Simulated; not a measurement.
Species: Pt20+. Configuration: [Kr] 4d10 4f12. Calculated with a radial shooting solver on a logarithmic mesh with Libxc functionals: Dirac Kohn-Sham, LDA (Slater exchange, Perdew-Wang correlation), spin-unpolarised, spherical densities, point nucleus; open shells are shared between the two j in proportion to 2j + 1.

Unscreened Slater integrals over Kohn-Sham orbitals (hartree). Large and small components are both included.

integral           value
F0(4f7/2,4f7/2)   1.9358
F2(4f7/2,4f7/2)  0.98763
F4(4f7/2,4f7/2)  0.63497
F6(4f7/2,4f7/2)  0.46146
F0(4f7/2,4f5/2)   1.9457
F2(4f7/2,4f5/2)  0.99174
F4(4f7/2,4f5/2)  0.63742
G2(4f7/2,4f5/2)  0.98645
G4(4f7/2,4f5/2)  0.63417
G6(4f7/2,4f5/2)  0.46087
F0(4f7/2,4d5/2)   1.9359
F2(4f7/2,4d5/2)  0.96505
F4(4f7/2,4d5/2)  0.62576
G1(4f7/2,4d5/2)   1.0850
G3(4f7/2,4d5/2)  0.71149
G5(4f7/2,4d5/2)  0.51180
F0(4f7/2,4d3/2)   1.9574
F2(4f7/2,4d3/2)  0.97712
G3(4f7/2,4d3/2)  0.72225
G5(4f7/2,4d3/2)  0.51876
F0(4f5/2,4f5/2)   1.9557
F2(4f5/2,4f5/2)  0.99608
F4(4f5/2,4f5/2)  0.64004
F0(4f5/2,4d5/2)   1.9454
F2(4f5/2,4d5/2)  0.96734
F4(4f5/2,4d5/2)  0.62650
G1(4f5/2,4d5/2)   1.0814
G3(4f5/2,4d5/2)  0.70950
G5(4f5/2,4d5/2)  0.51046
F0(4f5/2,4d3/2)   1.9673
F2(4f5/2,4d3/2)  0.97988
G1(4f5/2,4d3/2)   1.1090
G3(4f5/2,4d3/2)  0.72496
F0(4d5/2,4d5/2)   1.9584
F2(4d5/2,4d5/2)  0.99916
F4(4d5/2,4d5/2)  0.67295
F0(4d5/2,4d3/2)   1.9796
F2(4d5/2,4d3/2)   1.0080
G2(4d5/2,4d3/2)   1.0039
G4(4d5/2,4d3/2)  0.67626
F0(4d3/2,4d3/2)   2.0018
F2(4d3/2,4d3/2)   1.0184

Time and hardware: the run behind this needed 0.13 s on one thread (processor not recorded).
